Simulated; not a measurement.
A set of 12 reactions (group exchange), with CCSD(T)/CBS values in kJ/mol:

```tsv
reaction	ΔE
`FC[SiH](F)Cl` + `C=[CH][GeH3]` → `C=[CH][GeH2][CH2]F` + `F[SiH2]Cl`	12.0
`[CH3][GeH2][NH][Si](C)(F)F` + `CC#N` → `C[Si](F)(F)C#N` + `C[NH][GeH2][CH3]`	130.8
`N/C=C/[CH2][AlH2]` + `C#CC#C` → `C#CC#[C][AlH2]` + `C/C=C/N`	-58.5
`B[SiH2]C#N` + `[CH3][GeH3]` → `B[SiH2][CH2][GeH3]` + `C#N`	41.3
`FC(Cl)(Cl)Cl` + `C#N` → `N#CC(Cl)(Cl)Cl` + H–F	-19.0
`[F][GeH2][SiH2]Cl` + SiH₄ → `[F][GeH2][SiH2][SiH3]` + HCl	77.2
`N/C=C/[CH2][AlH2]` + `C#CSC` → `CSC#[C][AlH2]` + `C/C=C/N`	-63.9
`OC(O)=NP` + `CN[SiH3]` → `[SiH3]NP` + `CN=C(O)O`	-10.5
`OC[SiH2]O` + `[ZnH2]` → `O[SiH2][CH2][ZnH]` + H₂O	-135.1
`C[O][Ge]([OH])([Cl])[Cl]` + CH₄ → `C[O][Ge]([CH3])([OH])[Cl]` + HCl	63.8
`F[SiH2][AlH][GeH3]` + `CF` → `F[CH2][AlH][GeH3]` + `F[SiH3]`	16.4
`O=C[SiH](O)S` + `CF` → `O=C[SiH](O)CF` + H₂S	86.1
```

Gas-phase electronic energies from the program, PBE0-D4/def2-TZVP geometries. CCSD(T)/CBS adds triple-zeta CCSD(T) − MP2 to the extrapolated MP2 energy (def2 sets, frozen cores). This one scheme is used for every species. Double bonds are as drawn, so ΔE can hold a change between cis and trans. DFT in def2-TZVPP. For Ge outer-core shells are correlated without core-valence functions, which leaves a few kJ/mol of doubt a bond. Scalar relativity is left out up to krypton. Each species was taken in one conformer, which may not be the lowest.

Problem. Give the mean, mean absolute and largest difference (level minus CCSD(T)/CBS, kJ/mol) for: PBE0-D4, ωB97M-V, B2PLYP, PBE0, HF/def2-TZVPP, MP2/def2-TZVPP, SCS-MP2/def2-TZVPP, CCSD/def2-TZVPP, CCSD(T)/def2-TZVPP, MP2/def2-QZVPP, SCS-MP2/def2-QZVPP, HF/CBS(def2), MP2/CBS(def2), CCSD/CBS(def2). (An estimate is asked.)

Solution. The program gave:
| level | mean | mean absolute | largest |
| --- | --- | --- | --- |
| PBE0-D4 | 5.2 | 6.8 | 11.8 |
| ωB97M-V | 4.3 | 6.2 | 14.9 |
| B2PLYP | 2.4 | 5.4 | 13.7 |
| PBE0 | 5.3 | 6.5 | 14.2 |
| HF/def2-TZVPP | 4.7 | 14.7 | 30.2 |
| MP2/def2-TZVPP | -0.6 | 4.4 | -14.1 |
| SCS-MP2/def2-TZVPP | -0.4 | 4.7 | 9.0 |
| CCSD/def2-TZVPP | -0.1 | 2.7 | 9.0 |
| CCSD(T)/def2-TZVPP | -0.1 | 1.7 | 6.3 |
| MP2/def2-QZVPP | -0.5 | 5.0 | -14.0 |
| SCS-MP2/def2-QZVPP | -0.3 | 4.4 | 10.9 |
| HF/CBS(def2) | 4.9 | 14.8 | 29.5 |
| MP2/CBS(def2) | -0.5 | 5.3 | -13.8 |
| CCSD/CBS(def2) | 0.0 | 1.8 | -4.1 |

The largest T1 diagnostic in the set is 0.016, for `[ZnH2]` (customary mark 0.02).

CCSD(T)/CBS is a level of theory with its own doubt, and the functionals carry their triple-zeta basis error, so these figures describe this set and don't rank the functionals.

Wall times of runs on species here (2 to 16 atoms): PBE0-D4/def2-TZVPP single point (43 runs), 0.15 to 7.5 s each on 2 to 4 threads, plus one NVIDIA H100 GPU for 3 of the runs; wB97M-V/def2-TZVPP single point (43 runs), 0.55 to 22 s each on 2 to 4 threads, plus one NVIDIA H100 GPU for 3 of the runs; MP2/def2-QZVPP single point (28 runs), 6 to 55 s each on 2 to 4 threads, plus one NVIDIA H100 GPU for 3 of the runs; PBE0-D4/def2-TZVP vibrational analysis (30 runs), 0.8 s to 3.7 min each on 2 to 4 threads, plus one NVIDIA H100 GPU for 2 of the runs. They ran on various AMD EPYC, Arm Neoverse and Intel Xeon processors (where recorded). Some hosts and some GPUs were shared with other jobs. The program was a development build.
